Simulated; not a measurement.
Cs2+, configuration [Kr] 4d10 5s2 5p5 (the NIST ground configuration). All-electron calculation, Dirac Kohn-Sham, PW91, spin-unpolarised, spherical densities, finite nucleus; open shells fill j = l - 1/2 first; Fermi nuclear charge, rms radius 4.8041 fm. Program: a radial shooting solver on a logarithmic mesh with Libxc functionals.

Spin-orbit splittings of the eigenvalues, e(l+1/2) - e(l-1/2), with zeta = 2 splitting/(2l+1) and mean radii in bohr:

shell  occ.  splitting (eV)  zeta (eV)  <r> j=l-1/2  <r> j=l+1/2
2p        6           352.4      234.9      0.09402      0.09991
3p        6           67.53      45.02       0.2887       0.3005
3d       10           14.34      5.735       0.2714       0.2751
4p        6           13.80      9.200       0.7203       0.7478
4d       10           2.293     0.9170       0.8296       0.8399
4f        0         0.09332    0.02666        2.125        2.164
5p        5           1.820      1.213        1.934        2.013

Timing: the run behind this took 0.13 s on one thread (processor not recorded).
